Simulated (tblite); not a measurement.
Species: C5H9OS (doublet state).
Geometry (GFN2-xTB, Å), atoms numbered from 1 in this order:
```xyz
16
C5H9OS angstrom
C     -1.8401    0.9784   -0.0885
C     -2.2404   -0.2657    0.4833
S     -0.9821   -1.6619    0.0378
C      0.5321   -0.9683    0.7611
C      1.2698   -0.0734   -0.2222
C      2.4728    0.5868    0.3840
O      2.8173    0.4985    1.5279
H     -1.9790    1.1613   -1.1375
H     -1.2817    1.6965    0.4830
H     -3.1409   -0.6907    0.0457
H     -2.2749   -0.2816    1.5691
H      0.2643   -0.4222    1.6651
H      1.1481   -1.8230    1.0402
H      1.5863   -0.6430   -1.0999
H      0.5986    0.7151   -0.5842
H      3.0421    1.2021   -0.3416
```

Level: GFN2-xTB in tblite, geometry and Hessian alike; calculated harmonic values, unscaled, isolated species. This tight-binding method is rough: wavenumbers can miss measured ones by several per cent, in bad cases by 10 to 20. One conformer, not necessarily the lowest. Open shells enter through the occupations alone, without spin polarisation, and single modes of such species can be off by tens of per cent.

Harmonic wavenumbers (cm⁻¹): 32.9, 73.3, 87.7, 160.4, 166.2, 211.2, 255.1, 312.7, 376.7, 453.7, 625.9, 643.3, 680.8, 779.2, 784.8, 826.2, 947.5, 965.3, 1009.1, 1083.0, 1091.1, 1113.5, 1190.9, 1197.6, 1207.8, 1223.4, 1297.9, 1373.8, 1391.0, 1424.9, 1434.2, 1446.4, 1788.6, 2751.2, 2914.5, 2970.6, 2992.3, 2996.0, 3002.0, 3014.0, 3121.6, 3163.0.

A = 3880, B = 1124, C = 982.8 MHz; mass 117.037 u (most abundant isotopes); point group C1, symmetry number 1; spin multiplicity 2.

Problem. What is the zero-point energy?

Solution. Half the sum of the wavenumbers: 27291 cm⁻¹ = 78.03 kcal/mol.

Problem. Entropy at 400 K, 1 bar (ideal gas, RRHO, classical rotation)?

Solution. Translation 41.67, rotation 29.58, vibration 36.69, spin (R ln 2) 1.38: S = 109.3 cal/(mol K).

Problem. And Cp and H(400 K) − H(0)?

Solution. Cp = 42.01 cal/(mol K), of which vibrations give 34.06 (their classical limit is 42 R = 83.5); H(400 K) − H(0) = 10.41 kcal/mol without the zero-point energy, 7.23 from vibrations.

Problem. What must be added to the electronic energy to get the Gibbs energy at 400 K and 1 bar?

Solution. ZPE + [H(400 K) − H(0)] − T·S = 78.03 + 10.41 − 43.73 = 44.71 kcal/mol.

Problem. Which modes carry the vibrational entropy at 400 K?

Solution. 32.9 cm⁻¹: 6.23; 73.3 cm⁻¹: 4.64; 87.7 cm⁻¹: 4.29; 160.4 cm⁻¹: 3.11; 166.2 cm⁻¹: 3.04; 211.2 cm⁻¹: 2.58 cal/(mol K); the other 36 give 12.80 together.

Problem. Blend soft modes into free rotors: weight 1/[1 + (100 cm⁻¹/ν̃)⁴] for the oscillator and the rest for a rotor with moment μB/(μ + B), μ = h/(8π²ν), B = 10⁻⁴⁴ kg m². What vibrational entropy results?

Solution. 33.07 cal/(mol K) in place of 36.69, which changes −T·S at 400 K by +1.45 kcal/mol.

Problem. How do the functions run with temperature in this model?

Solution. 
```
 T (K)  S (cal/(mol K))  Cp (cal/(mol K))  H − H(0) (kcal/mol)  G − H(0) (kcal/mol)  ln q(vib)
   150             79.3              22.5                 2.36                -9.53       3.35
   250             92.5              30.2                 4.99               -18.15       5.86
298.15             98.2              34.1                 6.53               -22.74       7.01
   600            128.8              54.3                20.12               -57.18      13.79
   900            153.3              66.2                38.35               -99.63      19.91
```

q(vib) and H(0) count from the zero-point level.

Hindered rotation and anharmonicity are outside this model. Other conformers, if any are populated, would add a mixing term that is left out. The structure is chiral; the term R ln 2 for an equal mix with its mirror image is left out.

Cost: the GFN2-xTB harmonic vibrations run behind this (16 atoms in its input) needed 0.42 s of wall time on one thread of Arm Neoverse V2. The host was shared with other jobs.
